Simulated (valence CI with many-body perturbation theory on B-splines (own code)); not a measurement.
# Valence orbitals of Md88+

Method: relativistic CI+MBPT: three valence electrons over a frozen Dirac-Fock core [Ne], a basis of 11 s, 11 p, 10 d, 8 f, 5 g, 2 h functions for each j, with the one-electron correlation potential Σ1, the two-electron term Σ2, the three-electron term Σ3, Breit, model QED; selected CI, second order for the rest, scaled by the run's own slope (own B-spline code, finite nucleus).

No measured spectrum was set against this ion. As an estimate, large intervals hold to a few tenths of a per cent, small ones and those within an open d or f shell to about a per cent.

These are the spectroscopic orbitals of the CI (the correlating ones are not listed), shaped by the core and the other valence electrons. h is the expectation value of the core's Dirac-Fock operator, without the valence repulsion; Σ1 is computed up to l = 3 at one energy for each symmetry, that of its lowest orbital but kept below the first core excitation, so for empty shells it is not the orbital's own correlation shift; Breit and QED include the response of the core.

```csv
Orbital,h (hartree),Σ1 (cm⁻¹),Breit (cm⁻¹),QED (cm⁻¹),⟨r⟩ (bohr)
3s1/2,-568.66,-9240,160783,142676,0.1193
4s1/2,-305.14,-3109,60963,56692,0.2242
5s1/2,-189.46,-1428,28674,27634,0.3632
6s1/2,-128.83,-779,15913,15484,0.5358
7s1/2,-93.201,-472,9734,9524,0.7421
8s1/2,-70.523,-308,6384,6268,0.9819
3p1/2,-558.78,-12602,271556,29008,0.1105
4p1/2,-301.12,-4217,103151,11388,0.2167
5p1/2,-187.46,-1953,48221,5586,0.3565
6p1/2,-127.7,-1069,26831,3139,0.5301
7p1/2,-92.507,-649,16439,1935,0.7374
8p1/2,-70.065,-424,10795,1275,0.9782
3p3/2,-494.05,-8448,115371,30816,0.1272
4p3/2,-274.7,-3097,46052,12657,0.2391
5p3/2,-174.25,-1491,27057,6368,0.3848
6p3/2,-120.19,-834,15372,3641,0.5642
7p3/2,-87.839,-514,9556,2272,0.7774
8p3/2,-66.969,-340,6345,1512,1.024
3d3/2,-483.71,-11434,108262,-1244,0.1074
4d3/2,-270.76,-3385,40783,33.4,0.2206
5d3/2,-172.33,-1536,19682,126,0.3674
6d3/2,-119.1,-838,11029,104,0.5479
7d3/2,-87.166,-511,6803,76.4,0.7621
3d5/2,-470.56,-8585,51039,4875,0.1122
4d5/2,-265.09,-2507,18512,2488,0.2265
5d5/2,-169.41,-1141,9315,1359,0.3746
6d5/2,-117.42,-626,5222,810,0.5565
7d5/2,-86.104,-383,3226,518,0.7721
4f5/2,-263.18,-2627,4127,-792,0.1954
5f5/2,-168.45,-1290,2852,-398,0.3442
6f5/2,-116.87,-729,1723,-227,0.5267
7f5/2,-85.764,-453,1148,-141,0.7429
4f7/2,-260.7,-2327,1481,557,0.1984
5f7/2,-167.18,-1130,1006,294,0.3476
6f7/2,-116.13,-636,577,174,0.5307
7f7/2,-85.297,-394,383,111,0.7475
5g7/2,-167.03,,100,-226,0.3040
6g7/2,-116.04,,98.4,-132,0.4873
7g7/2,-85.237,,74.7,-83.6,0.7043
5g9/2,-166.29,,28.5,174,0.3063
6g9/2,-115.61,,27.9,101,0.4897
7g9/2,-84.965,,20.1,63.6,0.7071
6h9/2,-115.6,,,,0.4340
6h11/2,-115.31,,,,0.4358
```

Among the shells of the start configuration 3s2 3p1, Σ1 is largest in size for 3p1/2, where it is 0.010 % of h.

Lowest root of each symmetry, sizes in configuration state functions:

```tsv
J	Parity	Roots	Reference	Variational	Second order	Change by selected CI (cm⁻¹)	Change by second order (cm⁻¹)
1/2	even	18	94	11056	5759	-11463	0
3/2	even	24	147	16997	18893	-7770	0
5/2	even	21	151	18742	19618	-8666	-1
7/2	even	12	111	16703	15024	-8379	-1
9/2	even	8	72	13281	6856	-7535	-2
11/2	even	2	30	7211	11058	-12846	-3
1/2	odd	18	96	11065	8479	-11424	0
3/2	odd	25	152	17102	18835	-9549	0
5/2	odd	20	148	18008	18428	-9638	-1
7/2	odd	14	112	16213	16686	-9872	-1
9/2	odd	7	61	12270	14870	-5854	-2
11/2	odd	3	26	8969	17367	-10191	-2
```

Cost: a run of the calculation behind this took 65 s (wall time) on one thread of Arm Neoverse V1. The host was shared with other jobs.
